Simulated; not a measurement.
Species: Ts37+. Configuration: [Xe] 4f14 5d(3/2: 4, 5/2: 5) 5f(5/2: 3, 7/2: 0) (not the ground configuration).

All-electron calculation, Dirac Kohn-Sham, PBE, spin-unpolarised, spherical densities, finite nucleus; Fermi nuclear charge, rms radius 6.13 fm (estimated from 0.836 A^(1/3) + 0.57 fm). Program: a radial shooting solver on a logarithmic mesh with Libxc functionals.

Energy parts (Ry):
total: -105773.9771
kinetic: 160241.1831
electron-nucleus: -294378.7349
Hartree: 29804.5165
exchange-correlation: -1440.9418

Orbitals (lengths in bohr, moments of r in powers of bohr; r(90%) holds 90 % of the orbital's charge):
orbital  occ.  eigenvalue (Ry)  r(90%)
1s1/2       2        -15976.82  0.0173
2s1/2       2        -3389.089  0.0600
2p1/2       2        -3322.419  0.0499
2p3/2       4        -2291.383  0.0692
3s1/2       2        -980.4427   0.147
3p1/2       2        -944.2776   0.139
3p3/2       4        -692.6099   0.174
3d3/2       4        -632.5625   0.153
3d5/2       6        -592.2047   0.162
4s1/2       2        -345.2126   0.302
4p1/2       2        -326.6971   0.299
4p3/2       4        -253.0994   0.361
4d3/2       4        -223.6183   0.355
4d5/2       6        -212.2806   0.371
4f5/2       6        -174.0047   0.349
4f7/2       8        -170.5768   0.356
5s1/2       2        -150.4044   0.566
5p1/2       2        -141.6521   0.573
5p3/2       4        -117.9038   0.672
5d3/2       4        -104.5777   0.696
5d5/2       5        -100.9904   0.720
5f5/2       3        -84.58413   0.756
5f7/2       0        -83.58663   0.766

The highest occupied level is 5f5/2 at -1150.8 eV. Summed over all electrons, <r^2> = 7.544 bohr^2, which gives a Langevin (diamagnetic) susceptibility term of -5.97 x 10^-6 cm^3/mol.

Cost: the run behind this took 0.2 s (wall time) on one thread (processor not recorded).
